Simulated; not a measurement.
C3H9NSi can be A, `C=NC[SiH2]C`, or B, `C=CCN[SiH3]`.

Isolated molecules relaxed with PBE0-D4/def2-TZVP; ΔE leaves out vibrations. CCSD(T)/CBS is the MP2 limit (def2-TZVPP, def2-QZVPP) plus CCSD(T) − MP2 in def2-TZVPP, frozen cores. DFT in def2-TZVPP. B3LYP here is the variant with VWN-RPA as its local correlation; programs differ in this. Each species was taken in one conformer, which may not be the lowest.

(1) Which is lower in electronic energy at CCSD(T)/CBS, and by how much? (An estimate is asked.)

(2) Give E(B) − E(A) in kJ/mol with ωB97M-V, r2SCAN-D4, CCSD(T)/def2-SVP, B3LYP-D4, BLYP-D4, PBE0-D4, PBE-D4. (An estimate is asked.)

(3) Does the order hold for the free energy at 298.15 K (harmonic terms from PBE0-D4)? (An estimate is asked.)

Largest T1 diagnostic: 0.011.

Answers

(1) Computed: B, by 16.4 kJ/mol.

(2) Computed: ωB97M-V -12.1, r2SCAN-D4 -6.6, CCSD(T)/def2-SVP -11.1, B3LYP-D4 -12.3, BLYP-D4 -6.5, PBE0-D4 -8.6, PBE-D4 -1.4. None reverses the order clearly.

(3) The calculation gave: Yes: G(B) − G(A) = -16.2 kJ/mol, for one conformer each. Modes under 60 cm⁻¹, often nearly free rotors, make the harmonic entropy too high.

From PBE to PBE0 (25 % exact exchange), in def2-TZVPP and without D4, E(B) − E(A) moves by −7.2 kJ/mol. In def2-TZVPP, CCSD(T) changes the Hartree–Fock value by +15.6 kJ/mol (the triples alone add +3.0 kJ/mol) and MP2 changes it by +14.6 kJ/mol.

Wall-clock times of runs on species here (14 atoms): BLYP-D4/def2-TZVPP single point (2 runs), 2.1 to 2.9 s each; B3LYP-D4/def2-TZVPP single point (2 runs), 5.5 to 7.5 s each; wB97M-V/def2-TZVPP single point (2 runs), 9.5 to 16 s each; CCSD(T)/def2-TZVPP single point (2 runs), 2.7 to 5.4 min each. They ran on 4 threads of virtual AMD Turin (where recorded). Some hosts were shared, so the times are rough. The program was a development build.
